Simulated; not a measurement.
Members of the series CXY, Y = silyl; each row names its spin state. Isolated molecules, 0 K electronic values unless said otherwise. One relaxed conformer stands for each flexible species; it need not be the lowest. Strings in code marks are SMILES.

Quantity: adiabatic spin-state energy, in kJ/mol. The DFT solution of `[C-]#[N+][C][SiH3]` and `N#C[C][SiH3]` is unstable or spin-contaminated; the geometry comes from it.

A: `[SiH3][C]S`: multiplicity 3 minus multiplicity 1
B: `[C-]#[N+][C][SiH3]`: multiplicity 3 minus multiplicity 1
C: `N#C[C][SiH3]`: multiplicity 3 minus multiplicity 1

Task: Put the candidates in order of adiabatic spin-state energy, lowest first, for LC-ωPBE/cc-pVTZ // PBE0-D3(BJ)/def2-TZVP.

Result: C (-119.5 kJ/mol), B (-80.6 kJ/mol), A (17.87 kJ/mol)
